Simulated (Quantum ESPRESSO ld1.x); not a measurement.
Neutral curium, 96 electrons, occupied as [Rn] 5f7 6d1 7s2. Calculated with ld1.x of Quantum ESPRESSO 7.5: scalar-relativistic Kohn-Sham, LDA (Slater exchange, VWN5 correlation), spin-polarised, spherical densities, point nucleus; open shells are filled with parallel spins first. Some entries of the table are withheld. Estimate them.

| orbital | occ. | eigenvalue (hartree) | <1/r> (bohr^-1) |
|---|---|---|---|
| 1s down | 1 | -4736.64 | 133.3 |
| 1s up | 1 | -4736.64 | 133.3 |
| 2s up | 1 | -900.457 | 31.40 |
| 2s down | 1 | -900.454 | 31.40 |
| 2p up | 3 | -735.700 | 25.51 |
| 2p down | 3 | -735.698 | 25.51 |
| 3s up | 1 | -230.536 | 11.52 |
| 3s down | 1 | -230.507 | 11.52 |
| 3p up | 3 | -185.315 | 9.875 |
| 3p down | 3 | -185.284 | 9.876 |
| 3d up | 5 | -148.822 | 9.116 |
| 3d down | 5 | -148.797 | 9.117 |
| 4s up | 1 | -60.2596 | 5.040 |
| 4s down | 1 | -60.2373 | 5.039 |
| 4p up | 3 | -45.5255 | 4.374 |
| 4p down | 3 | -45.5048 | 4.374 |
| 4d up | 5 | -31.6620 | 3.950 |
| 4d down | 5 | -31.6392 | 3.951 |
| 4f up | 7 | -17.2841 | 3.612 |
| 4f down | 7 | -17.2524 | 3.613 |
| 5s up | 1 | -13.7823 | 2.308 |
| 5s down | 1 | -13.6844 | 2.315 |
| 5p up | 3 | -9.12545 | 1.974 |
| 5p down | 3 | -9.00330 | 1.981 |
| 5d up | 5 | -4.49093 | 1.650 |
| 5d down | 5 | -4.34819 | 1.656 |
| 6s up | 1 | -2.11457 | 0.9906 |
| 6s down | 1 | -1.97720 | 0.9806 |
| 6p up | 3 | -0.99545 | 0.7750 |
| 6p down | 3 | -0.88879 | 0.7584 |
| 5f up | 7 | -0.30138 | (1) |
| 7s up | 1 | -0.18253 | 0.3361 |
| 5f down | 0 | -0.16028 | (2) |
| 7s down | 1 | -0.15498 | 0.3178 |
| 6d up | 1 | (3) | 0.4305 |
| 6d down | 0 | (4) | 0.3787 |

Answer. 
(1) 5f up <1/r> (bohr^-1): 1.096
(2) 5f down <1/r> (bohr^-1): 1.072
(3) 6d up eigenvalue (hartree): -0.09560
(4) 6d down eigenvalue (hartree): -0.05228

Run time: the run behind this needed 2.2 s of wall time on one thread (processor not recorded).
